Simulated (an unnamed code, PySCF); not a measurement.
Gas-phase reaction (SMILES): C[Si](C)(C)C(F)(F)F + N (NH3) → C[Si](C)(C)N + FC(F)F; ammonia cleaves one Si-C bond, a model of a ligand-exchange step.

Structures are relaxed separately at B3LYP-D3(BJ)/def2-TZVP in the unnamed code, one conformer each, not searched for the lowest. Valence correlation only, unless marked. Spin-orbit coupling is left out. Non-relativistic. CBS marks a two-point X^-3 extrapolation of the correlation energy; Hartree-Fock from the larger set. The bracket is a focal-point correction in the basis named. Thermal terms are rigid-rotor harmonic-oscillator values from B3LYP-D3(BJ) frequencies (PySCF) at 298.15 K and 1 atm. 1 Eh = 627.5095 kcal/mol.

| species | E, RI-MP2/CBS(aug-cc-pV(T+d)Z,aug-cc-pV(Q+d)Z)+[CCSD(T)-MP2]/aug-cc-pV(T+d)Z (unnamed code) (Eh) | E, wB97M-V/def2-TZVPD (unnamed code) (Eh) | H - E (Eh) | G - E (Eh) |
|---|---|---|---|---|
| C[Si](C)(C)C(F)(F)F | -746.12913 | -746.94752 | 0.13692 | 0.08864 |
| N (NH3) | -56.50756 | -56.55014 | 0.03799 | 0.01614 |
| C[Si](C)(C)N | -464.63552 | -465.20891 | 0.14628 | 0.10364 |
| FC(F)F | -338.02586 | -338.31161 | 0.02949 | -0.00002 |

Question: Work out ΔE and ΔH, ΔG, ΔS and the equilibrium constant at 298.15 K at the first level, then ΔH at the second.

Answer: 
1. ΔE = [(-464.63552) + (-338.02586)] - [(-746.12913) + (-56.50756)] = -0.02469 Eh = -15.5 kcal/mol at RI-MP2/CBS(aug-cc-pV(T+d)Z,aug-cc-pV(Q+d)Z)+[CCSD(T)-MP2]/aug-cc-pV(T+d)Z.
2. The terms H - E add up to 0.00086 Eh, so ΔH = (-0.02469 + (0.00086))×627.5095 = -15.0 kcal/mol.
3. The terms G - E add up to -0.00116 Eh, so ΔG = -16.2 kcal/mol, and ΔS = (0.00086 - (-0.00116))×627509.5/298.15 = 4.3 cal/(mol K).
4. log10 K = -ΔG/(RT ln 10) = 11.9, with RT ln 10 = 1.3642 kcal/mol.
5. At wB97M-V/def2-TZVPD the same steps give ΔE = -14.3 and ΔH = -13.8 kcal/mol, a shift of +1.2 from the first level.
6. These values are not checked against measurement here, since the tables used lack a sound gas-phase enthalpy of formation for at least one species.
